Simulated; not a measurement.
The numbers below are computed, except where a source is named.
The iodine ion I5+, configuration [Kr] 4d10 5s2 (the NIST ground configuration). Level of theory: scalar-relativistic Kohn-Sham, SOGGA, spin-unpolarised, spherical densities, finite nucleus; Fermi nuclear charge, rms radius 4.75 fm (a radial shooting solver on a logarithmic mesh with Libxc functionals).

Normalised radial functions P(r) = r R(r), r in bohr:

| r | 3s | 3p |
|---|---|---|
| 0.001472 | 0.1943 | 0.0055 |
| 0.001979 | 0.2480 | 0.0093 |
| 0.00266 | 0.3132 | 0.0156 |
| 0.003577 | 0.3899 | 0.0261 |
| 0.004809 | 0.4758 | 0.0438 |
| 0.006465 | 0.5643 | 0.0728 |
| 0.008692 | 0.6425 | 0.1198 |
| 0.01169 | 0.6876 | 0.1938 |
| 0.01559 | 0.6676 | 0.3020 |
| 0.02096 | 0.5399 | 0.4601 |
| 0.02817 | 0.2647 | 0.6662 |
| 0.03788 | -0.1645 | 0.8968 |
| 0.05093 | -0.6759 | 1.0835 |
| 0.06847 | -1.0783 | 1.0998 |
| 0.09206 | -1.0836 | 0.7885 |
| 0.1238 | -0.4686 | 0.0651 |
| 0.1664 | 0.6518 | -0.9249 |
| 0.2219 | 1.6826 | -1.7360 |
| 0.2984 | 2.0202 | -1.9522 |
| 0.4012 | 1.5040 | -1.4689 |
| 0.5394 | 0.7025 | -0.7291 |
| 0.7252 | 0.1926 | -0.2227 |
| 0.975 | 0.0275 | -0.0374 |
| 1.311 | 0.0017 | -0.0030 |
| 1.762 | 0.0000 | -0.0001 |
| 2.369 | 0.0000 | 0.0000 |
| 3.16 | 0.0000 | 0.0000 |
| 4.249 | 0.0000 | 0.0000 |
| 5.713 | 0.0000 | 0.0000 |
| 7.68 | 0.0000 | 0.0000 |
| 10.33 | 0.0000 | 0.0000 |

3s: eigenvalue -1087.2 eV, 2 radial nodes at r = 0.0342, 0.141 bohr, <r> = 0.314 bohr, 90 % of the charge inside 0.462 bohr. 3p: eigenvalue -918.40 eV, 1 radial node at r = 0.126 bohr, <r> = 0.312 bohr, 90 % of the charge inside 0.468 bohr.

Time and hardware: the run behind this took 0.16 s of wall time on one thread (processor not recorded).
